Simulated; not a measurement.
A nudged elastic band was laid between two geometries of C$_{2}$H$_{5}$NOSi (10 atoms, charge 0, multiplicity 1).

Method: UKS PBE/STO-3G.

```json
{
 "movable images": "5",
 "climbing image": "yes",
 "spring": "5.0 eV/Å²",
 "optimiser": "quadratic models (default)",
 "start path": "through a guess of the saddle point",
 "force threshold": "0.05 eV/Å",
 "iteration limit": "42",
 "end points": "relaxed"
}
```

Image 0:

```xyz
10
Properties=species:S:1:pos:R:3
C -0.874 0.475 0.801
N -0.790 -0.845 0.942
C 0.292 -1.363 -0.053
O 0.960 -0.373 -0.910
Si 0.291 1.178 -0.487
H -1.604 1.010 1.443
H -0.222 -2.136 -0.689
H 1.052 -1.903 0.578
H 1.323 2.088 0.019
H -0.343 1.818 -1.643
```

Image 6:

```xyz
10
Properties=species:S:1:pos:R:3
C -1.059 0.500 0.770
N -1.026 -0.857 0.878
C -0.022 -1.574 0.316
O 0.769 -0.588 -0.778
Si 0.276 1.102 -0.330
H -1.790 1.080 1.347
H -0.333 -2.447 -0.308
H 1.752 -0.708 -0.503
H 1.531 1.649 0.198
H -0.016 1.792 -1.588
```

Q: Which bonds break or form, and what moves?

A: Bonds broken: C3–H8. Bonds formed: O4–H8.

Q: Give the energies along the band, and the barrier.

A: The run converged. The highest image is number 4 of 0 to 6, 3.00 eV above the first end and 0.33 eV above the last; the last end lies 2.67 eV above the first. Neighbouring images differ by up to 1.7 eV, so the band resolves the path poorly. A vibrational analysis at the climbing image gives one clearly imaginary mode, 1029i cm⁻¹: a first-order saddle point. The orbitals stay closed-shell, which can raise the energy where a bond breaks towards radicals; this wasn't checked here. Limits of this set-up: minimal basis.

```tsv
image	path coordinate (Å)	energy (eV)	C3–H8 (Å)	O4–H8 (Å)
0	0.00	0.00	1.13	2.14
1	0.48	0.00	1.13	2.16
2	0.96	0.18	1.12	2.02
3	1.44	1.86	1.16	1.56
4	1.92	3.00	1.51	1.12
5	2.30	2.78	1.91	1.03
6	2.68	2.67	2.14	1.03
```

Q: What is the geometry of the highest image?

A: 
```xyz
10
Properties=species:S:1:pos:R:3:forces:R:3
C -0.980 0.486 0.765 -0.02 -0.01 0.03
N -0.927 -0.856 0.900 0.00 0.00 -0.01
C 0.052 -1.546 0.215 0.02 -0.01 0.02
O 0.833 -0.524 -0.926 0.02 0.03 0.03
Si 0.298 1.114 -0.418 0.05 -0.03 -0.04
H -1.685 1.060 1.387 -0.01 0.00 0.01
H -0.289 -2.429 -0.375 -0.01 0.01 0.01
H 1.408 -0.960 -0.075 -0.04 0.01 -0.04
H 1.483 1.762 0.148 -0.01 -0.01 0.00
H -0.109 1.843 -1.618 0.00 0.01 0.00
```

Run time: 4.3 min on 1 thread of Intel(R) Xeon(R) Platinum 8175M CPU @ 2.50GHz (Skylake/Cascade Lake), on a shared host, peak memory 0.14 GiB.
